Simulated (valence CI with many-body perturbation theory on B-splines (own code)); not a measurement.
# Level structure of Db34+

Calculated by valence CI with perturbative core correlation (CI+MBPT): three valence electrons over a frozen Dirac-Fock core [Xe] 4f14, radial functions for each j: 9 s, 9 p, 10 d, 8 f, 5 g, 3 h, 1 i, with the one-electron correlation potential Σ1, the two-electron term Σ2, the three-electron term Σ3, Breit, model QED; selected CI, second order for the rest (own B-spline code, finite nucleus).

No measured spectrum was set against this ion. As an estimate, large intervals hold to a few tenths of a per cent, small ones and those within an open d or f shell to about a per cent. Only levels of the ground parity were solved; by the run's estimate the other parity begins above the list, which can be wrong where configurations are misplaced.

Levels 1 to 19 of 19, with energies above the lowest level, (5d3/2^3) J=3/2. "Leading %" is the weight of the configuration and term that name the level; weights of strongly mixed levels are sums over their largest components and can fall short. In the jj column 3d3/2^4 stands for four electrons in 3d with j = 3/2.

| No. | Configuration | Term | J | E (cm⁻¹) | Leading % | Leading jj | Second component | g |
| --- | --- | --- | --- | --- | --- | --- | --- | --- |
| 1 | 5d3 | 4F | 3/2 | 0 | 42 | 5d3/2^3 (99 %) | 41 % 5d3 2D | 0.743 |
| 2 | 5d3 | 4F | 5/2 | 196270 | 80 | 5d3/2^2 5d5/2 (99 %) | 18 % 5d3 2D | 1.062 |
| 3 | 5d3 | 4P | 3/2 | 208640 | 38 | 5d3/2^2 5d5/2 (99 %) | 33 % 5d3 4F | 1.169 |
| 4 | 5d3 | 2G | 7/2 | 221240 | 50 | 5d3/2^2 5d5/2 (98 %) | 28 % 5d3 4F | 1.039 |
| 5 | 5d3 | 2H | 9/2 | 221290 | 48 | 5d3/2^2 5d5/2 (100 %) | 41 % 5d3 2G | 1.033 |
| 6 | 5d3 | 4P | 1/2 | 221450 | 57 | 5d3/2^2 5d5/2 (100 %) | 43 % 5d3 2P | 1.801 |
| 7 | 5d3 | 2D | 5/2 | 275000 | 48 | 5d3/2^2 5d5/2 (98 %) | 28 % 5d3 4P | 1.224 |
| 8 | 5d3 | 4F | 7/2 | 413370 | 70 | 5d3/2 5d5/2^2 (99 %) | 28 % 5d3 2G | 1.136 |
| 9 | 5d3 | 4F | 9/2 | 425760 | 49 | 5d3/2 5d5/2^2 (99 %) | 40 % 5d3 2H | 1.136 |
| 10 | 5d3 | 4P | 3/2 | 434600 | 40 | 5d3/2 5d5/2^2 (100 %) | 37 % 5d3 2D | 1.110 |
| 11 | 5d3 | 2P | 1/2 | 441420 | 57 | 5d3/2 5d5/2^2 (100 %) | 43 % 5d3 4P | 1.529 |
| 12 | 5d3 | 4P | 5/2 | 442780 | 46 | 5d3/2 5d5/2^2 (98 %) | 31 % 5d3 2D | 1.325 |
| 13 | 5d3 | 2H | 11/2 | 447810 | 100 | 5d3/2 5d5/2^2 (100 %) |  | 1.088 |
| 14 | 5d3 | 2D | 5/2 | 465450 | 45 | 5d3/2 5d5/2^2 (99 %) | 42 % 5d3 2F | 1.084 |
| 15 | 5d3 | 2F | 7/2 | 466000 | 76 | 5d3/2 5d5/2^2 (99 %) | 22 % 5d3 2G | 1.085 |
| 16 | 5d3 | 2D | 3/2 | 511680 | 83 | 5d3/2 5d5/2^2 (98 %) | 13 % 5d3 2P | 0.865 |
| 17 | 5d3 | 2G | 9/2 | 642520 | 48 | 5d5/2^3 (99 %) | 40 % 5d3 4F | 1.174 |
| 18 | 5d3 | 2P | 3/2 | 670970 | 44 | 5d5/2^3 (98 %) | 39 % 5d3 2D | 1.162 |
| 19 | 5d3 | 2D | 5/2 | 694710 | 58 | 5d5/2^3 (98 %) | 21 % 5d3 2F | 1.177 |

The ionisation energy to 5d2 3F_2 of the next ion comes out as 1128.3 eV (NIST: 1126 ± 5 eV (theoretical)). All 19 levels together are meant to be complete up to 722510 cm⁻¹.

Run time: the run behind this took 70 s (wall time) on one thread of Arm Neoverse V2. The host was shared, so the time is rough.
